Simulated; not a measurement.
Removal energies from the dubnium ion Db11+, [Hg] 5f11 6p3, by Delta-SCF beside the eigenvalue of the level emptied. Method: scalar-relativistic Kohn-Sham, BLYP, spin-polarised, spherical densities, finite nucleus; Fermi nuclear charge, rms radius of each element as measured or else 0.836 A^(1/3) + 0.57 fm; computed with a radial shooting solver on a logarithmic mesh with Libxc functionals. Open shells are filled with parallel spins first.

| removed from | final configuration | Delta-SCF (eV) | -eigenvalue (eV) |
|---|---|---|---|
| 6p | [Hg] 5f11 6p2 | 206.43 | 197.63 |
| 5f | [Hg] 5f10 6p3 | 210.27 | 198.05 |
| 6s | [Xe] 4f14 5d10 5f11 6s1 6p3 | 259.98 | 250.09 |
| 5d | [Xe] 4f14 5d9 5f11 6s2 6p3 | 375.12 | 361.73 |

Time and hardware: 5 timed runs behind this took 0.32 s of wall time each, on one thread (processor not recorded).
